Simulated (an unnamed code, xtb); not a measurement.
One start, two levels: GeH3(iBu) (intended: SMILES CC(C)[CH2][GeH3]), positions of Ge1 and C2 exchanged.

```xyz
17

Ge     0.4012     1.0698     0.3195
C     -0.9682     1.5211    -1.0308
C      0.5630    -0.4076     0.6728
C      1.2526    -1.1635    -0.4582
C     -0.7867    -1.0405     0.9916
H     -0.8147     2.9589    -1.4237
H     -0.8851     0.7236    -2.2934
H     -2.3645     1.3700    -0.5126
H      0.1501     1.6329     1.2238
H      1.3603     1.4639    -0.0282
H      1.1973    -0.4784     1.5653
H      0.6832    -1.0618    -1.3794
H      1.3332    -2.2219    -0.2218
H      2.2521    -0.7749    -0.6260
H     -1.3904    -1.1039     0.0839
H     -1.3267    -0.4422     1.7257
H     -0.6568    -2.0455     1.3916
```
Charge 0, spin multiplicity 1.

With GFN2-xTB in xtb the first stationary point (minimum) lies 384.9 kcal/mol below the start; it is an isomer of the intended structure (relative to that structure: lost Ge1–H6, Ge1–H7, Ge1–H8, C2–C3 …; formed Ge1–C3, Ge1–H9, Ge1–H10, C2–H6 …), SMILES [CH3][GeH2][CH](C)C.

Task: What does PBE0/def2-TZVP, restricted (unnamed code) give from the same start?

Result: The same connectivity: the first stationary point (minimum) lies 341.0 kcal/mol below the start; the exchange of positions had already made this isomer, and the optimisation relaxes its squeezed and stretched bonds (relative to the intended structure: lost Ge1–H6, Ge1–H7, Ge1–H8, C2–C3 …; formed Ge1–C3, Ge1–H9, Ge1–H10, C2–H6 …), SMILES [CH3][GeH2][CH](C)C; point group Cs.
Bonds (Å): Ge1–C2 1.958, Ge1–C3 1.975, Ge1–H9 1.546, Ge1–H10 1.546, C2–H6 1.091, C2–H7 1.091, C2–H8 1.091, C3–C4 1.523, C3–C5 1.523, C3–H11 1.096, C4–H12 1.095, C4–H13 1.096, C4–H14 1.093, C5–H15 1.095 (the first ones only); angles (°): C2–Ge1–C3 111.6, C2–Ge1–H9 109.3, C2–Ge1–H10 109.2, C3–Ge1–H9 109.3, C3–Ge1–H10 109.3, H9–Ge1–H10 108.0, Ge1–C2–H6 110.1, Ge1–C2–H7 110.7, Ge1–C2–H8 110.7, H6–C2–H7 108.3, H6–C2–H8 108.3, H7–C2–H8 108.6, Ge1–C3–C4 111.3, Ge1–C3–C5 111.3 (the first ones only). The multiplicity was held at 1; other spin states were not compared, and one may lie lower.
PBE0: The intended structure (SMILES CC(C)[CH2][GeH3]) lies 5.94 kcal/mol higher at this level. Bonds are judged by distance (1.2 times the sum of covalent radii, 1.32 for bridging hydrogen, 1.5 where pieces are held stiffly; atoms across a flat four-ring of two O, N, S or halogen bridges, and doubly bridged s-block atoms, are not joined).
